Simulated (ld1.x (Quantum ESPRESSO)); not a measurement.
# PBEsol PAW dataset for U (Z = 92), scalar-relativistic all-electron reference.

- Element: uranium
- Generator: ld1.x (Quantum ESPRESSO) 7.5
- Type: PAW
- Functional: PBEsol
- Relativity: scalar-relativistic
- Frozen core: [Xe] 4f14 5d10 6s2
- Valence charge: 12
- Reference configuration: 5f3 6p6 6d1 7s0 7p0 (charge +2)
- Partial waves: 7s (bound, empty): rcut 1.35, rcutus 1.70 bohr; 7s channel at -0.75 Ry: rcut 1.35, rcutus 1.70 bohr; 6p (bound): rcut 2.90, rcutus 3.20 bohr; 7p (bound, empty): rcut 2.90, rcutus 3.20 bohr; 6d (bound): rcut 3.75, rcutus 4.40 bohr; 6d channel at -0.5 Ry: rcut 3.75, rcutus 4.40 bohr; 5f (bound): rcut 0.95, rcutus 1.15 bohr; 5f channel at -0.45 Ry: rcut 0.95, rcutus 1.15 bohr
- Local potential: all-electron potential smoothed inside 4.25 bohr (lloc = -1)
- Core correction: Bessel-smoothed model core, default radius (core density twice the valence density)
- Augmentation charge: BESSEL, radius 0.85 bohr

All-electron outer shells of the reference configuration (PBEsol, scalar-relativistic, ld1.x):

| shell | level (eV) | outermost node (bohr) | outermost maximum (bohr) |
| --- | --- | --- | --- |
| 5d | -112.00 | 0.43 | 0.80 |
| 6s | -61.02 | 0.78 | 1.35 |
| 6p | -36.31 | 0.89 | 1.61 |
| 5f | -16.36 | 0.44 | 1.05 |
| 7s | -14.82 | 1.73 | 3.17 |
| 6d | -14.16 | 1.07 | 2.29 |
| 7p | -9.96 | 2.15 | 4.12 |

Problem. Does the generator finish with these settings?

Solution. Yes, a potential is produced.

Problem. Estimate the cutoffs (Ry, on a coarse ladder) from which the occupation-weighted sum of valence levels, in a spherical-Bessel basis at the reference potential, stays within 10 and 1 mRy of its value at 400 Ry.

Solution. 100 Ry and 160 Ry.

Problem. Does the potential have ghost states?

Solution. No extra level below or beside the all-electron valence levels (s, p, d, f tested). The logarithmic derivative shows an extra or strongly shifted pseudo pole above the reference energy (s near 0.81 Ry).

Problem. Is the overlap operator S = 1 + Σ q|β⟩⟨β| positive definite (Bessel basis up to 400 Ry)?

Solution. Barely: its lowest eigenvalue is 0.007 (d channel).

Problem. Which valence shell sets the plane-wave cutoff?

Solution. 5f: its level needs 140 Ry to come within 1 mRy, against 8 Ry for 6p.

Test run stopped at test 6 of 7 (negative rho), 5 before it not solved. Not counted: 5f3 6p6 6d2 7s1 7p0 (solver errors, printed error -793 eV); 5f4 6p6 6d0 7s1 7p0 (solver errors, printed error -782 eV); 5f3 6p6 6d1 7s1 7p0 (solver errors, printed error -736 eV); 2 more.

Timing: the calculation behind this took 6.1 s of wall time on one thread (processor not recorded).
